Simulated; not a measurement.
The gradient vanishes at this geometry of [BO(CH3)2]−.

```xyz
10

B      0.7137     0.0000    -0.0050
C     -0.1973     0.0000     1.3639
H     -1.2859     0.0000     1.2103
H      0.0541    -0.8777     1.9738
H      0.0541     0.8777     1.9738
C     -0.1655     0.0000    -1.3856
H      0.4801     0.0000    -2.2707
H     -0.8284    -0.8770    -1.4425
H     -0.8284     0.8770    -1.4425
O      2.0035     0.0000     0.0246
```
Charge -1, spin multiplicity 1.

### Question
Is this stationary point a minimum or a saddle point for PBE0-D3(BJ)/def2-TZVPD, restricted? Give the evidence from the Hessian.

### Answer
First-order saddle, 96i cm⁻¹. Harmonic wavenumbers (cm⁻¹): 96i, 129, 289, 400, 405, 647, 684, 735, 884, 930, 998, 1238, 1241, 1438, 1448, 1453, 1454, 1556, 2973, 2985, 3029, 3051, 3064, 3078. The lowest imaginary mode moves mainly H4, H5, H3. Stepping along it and relaxing lowers the energy by 1.75 kJ/mol: the bonds are kept, in a shape that is trigonal planar (that point against this one: another conformation, C–B–C–H torsions 58/60/179° against 0/59/122/180°), and the point group is then C2v (minimum). The finite-difference Hessian keeps the D3 coordination weights fixed.
